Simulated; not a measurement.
BBrH$_{4}$Si (`[SiH3]BBr`). The species carries charge 0 and has multiplicity 1.

Cartesian coordinates in Å:
```
Si 0.1839 0.4947 -0.7038
B -0.3291 -0.8138 0.7390
Br 0.0262 -0.3473 2.5471
H 1.6433 0.7752 -0.6125
H -0.5511 1.7707 -0.4813
H -0.1254 -0.0044 -2.0703
H -0.8478 -1.8752 0.5818
```

Question: What are the harmonic wavenumbers in cm⁻¹ at PBE0-D4/def2-TZVP (finite differences of forces, unscaled)? (Estimate.)

Answer: the program gave: 56i, 148, 417, 487, 638, 747, 764, 878, 929, 942, 1027, 2212, 2217, 2226, 2655.

Question: Is this a minimum?

Answer: No: 1 imaginary mode, so it is a saddle point.

Wall times of runs on this molecule (7 atoms): PBE0-D4/def2-TZVP relaxation, 15 s; PBE0-D4/def2-TZVP vibrational analysis, 90 s. They ran on 2 threads of Arm Neoverse V1. The hosts were shared, and the program was a development build.
